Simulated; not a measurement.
Relaxation of C3H8BNO (14 atoms, charge 0, multiplicity 1), to a largest force component of 0.02 eV/Å in at most 40 steps.

Method: UKS PBE-D4/6-31G.

```xyz
14
Properties=species:S:1:pos:R:3:forces:R:3
B -2.347 1.392 0.254 0.88 1.41 -1.05
N -1.307 1.017 -0.744 -1.60 -0.45 2.09
C -0.312 0.238 -0.065 3.07 0.08 1.77
O 0.806 -0.127 -0.988 -1.68 1.10 -2.01
C 1.873 -0.900 -0.684 -0.32 -0.03 2.38
C 2.133 -1.330 0.559 -1.94 0.75 0.61
H -2.111 2.157 1.149 0.41 -0.41 0.31
H -3.471 1.088 0.082 -0.66 -0.15 -0.37
H -1.748 0.417 -1.414 -0.33 -0.50 -1.45
H -0.724 -0.682 0.415 0.39 -0.10 -0.40
H 0.177 0.851 0.775 -0.69 -0.47 -0.74
H 2.590 -1.109 -1.444 0.12 0.18 -1.33
H 2.982 -1.897 0.723 1.88 -1.30 0.58
H 1.448 -1.143 1.412 0.46 -0.11 -0.40
```

**Question.** Where does it end, and by what steps?

**Answer.** The forces met the threshold. Limits of this set-up: no polarisation functions. After 15 steps the energy has fallen by 1.548 eV; H8 moved furthest, 1.15 Å.

```csv
step,energy less start (eV),largest force component (eV/Å),accepted
0,0.0000,3.071,yes
1,-0.7889,2.107,yes
2,-1.1313,1.645,yes
3,-1.3607,0.866,yes
4,-1.4516,0.539,yes
5,-1.4945,0.179,yes
6,-1.5265,0.169,yes
7,-1.5362,0.128,yes
8,-1.5402,0.182,yes
9,-1.5438,0.109,yes
10,-1.5336,0.583,no
11,-1.5462,0.054,yes
12,-1.5463,0.056,yes
13,-1.5473,0.038,yes
14,-1.5475,0.020,yes
15,-1.5475,0.010,yes
```

```xyz
14
Properties=species:S:1:pos:R:3
B -2.205 1.663 0.034
N -1.648 0.436 -0.374
C -0.437 -0.148 0.141
O 0.589 -0.063 -0.917
C 1.824 -0.637 -0.622
C 2.211 -1.223 0.529
H -1.663 2.275 0.918
H -3.213 2.048 -0.498
H -2.069 -0.094 -1.140
H -0.568 -1.216 0.403
H -0.107 0.416 1.029
H 2.476 -0.543 -1.493
H 3.221 -1.629 0.607
H 1.576 -1.315 1.411
```

Whether the end is a true minimum wasn't checked by a vibrational analysis.

Run time: 56 s on 2 threads of Arm Neoverse V1, with other jobs on the host, peak memory 0.2 GiB.
